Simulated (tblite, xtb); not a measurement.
triethylamine (C₆H₁₅N), singlet, geometry from GFN2-xTB. Base run: GFN1-xTB (xtb).

Here is a job for xtb.
```
$ xtb mol.xyz --gfn 1 --json

# file mol.xyz
22

C     -1.65734729     1.96293200    -0.08726551
C     -0.58248885     1.15358805    -0.80450976
N      0.23592547     0.36494374     0.10301469
C     -0.50408012    -0.59603970     0.90204749
C     -1.19431138    -1.73832383     0.14501123
C      1.39296132    -0.18535539    -0.58531764
C      2.41612174    -0.79803091     0.36471871
H     -1.22489425     2.47232377     0.76976579
H     -2.06324031     2.70711693    -0.76848101
H     -2.47666120     1.33453075     0.25169408
H     -1.04989212     0.53526331    -1.59167111
H      0.09442522     1.85333510    -1.30480418
H      0.19226591    -1.01977462     1.62811825
H     -1.25382218    -0.03962832     1.46766311
H     -0.47019606    -2.34008150    -0.39900618
H     -1.92648327    -1.35302233    -0.56059299
H     -1.70911395    -2.38175945     0.85417407
H      1.10990088    -0.92862616    -1.35202467
H      1.86994548     0.64990246    -1.10779590
H      2.08029684    -1.75413693     0.75732531
H      3.35000295    -0.96193364    -0.16783802
H      2.60085512    -0.12073685     1.19426353
```

Programs used: tblite, xtb; a row that names a program was run with it.

Variants of this job, named by their change:

```csv
change,ΔE vs base (kcal/mol),HOMO-LUMO gap (eV),dipole (D),G_solv (kcal/mol),SCF cycles
base,0.000,6.57,1.13,-,8
gbsa = thf,…,…,…,…,8
acc = 30,0.000,6.57,1.13,-,7
alpb = methanol,…,…,…,…,8
etemp = 3000,0.000,6.57,1.13,-,8
"program = tblite; method = gfn1; option = (--efield, 0,0,0.1)",0.356,-,-,-,-
etemp = 1000,0.000,6.57,1.13,-,8
```

Problem. What belongs in the gaps?

Solution. 
- gbsa = thf, ΔE vs base (kcal/mol): -5.67
- gbsa = thf, HOMO-LUMO gap (eV): 6.63
- gbsa = thf, dipole (D): 1.23
- gbsa = thf, G_solv (kcal/mol): -5.75
- alpb = methanol, ΔE vs base (kcal/mol): -3.71
- alpb = methanol, HOMO-LUMO gap (eV): 6.62
- alpb = methanol, dipole (D): 1.22
- alpb = methanol, G_solv (kcal/mol): -3.77

ALPB and GBSA are two models with their own fitted parameters for each solvent, which aren't always the measured dielectric constant.
